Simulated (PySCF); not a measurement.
Method: PBE0-D3(BJ)/def2-TZVP (PySCF). Gas-phase values, no solvent. Delta-SCF ions had no search for a lower state. Excitations are Tamm–Dancoff values on a coarser integration grid. The basis has no diffuse functions, so Rydberg states are missing or too high.

Reference species (SMILES): `C/[SiH]=C/C` (neutral, multiplicity 1).

```json
{
  "dipole_moment": "1.22 D",
  "vertical ionisation energy (Delta-SCF)": "7.71 eV",
  "brightest of the four lowest singlets (TDA)": "5.39 eV",
  "HOMO–LUMO gap": "5.30 eV"
}
```

Changed species: `C/C=C/[SiH3]`.

Task: Predict the effect on the dipole moment, vertical ionisation energy (Delta-SCF), brightest of the four lowest singlets (TDA) and HOMO–LUMO gap.

Result: the dipole moment rises by 0.18 D, to 1.40 D; the vertical ionisation energy (Delta-SCF) increases by 1.82 eV, to 9.53 eV; the brightest of the four lowest singlets (TDA) rises by 1.94 eV, to 7.33 eV; the HOMO–LUMO gap increases by 2.06 eV, to 7.36 eV.
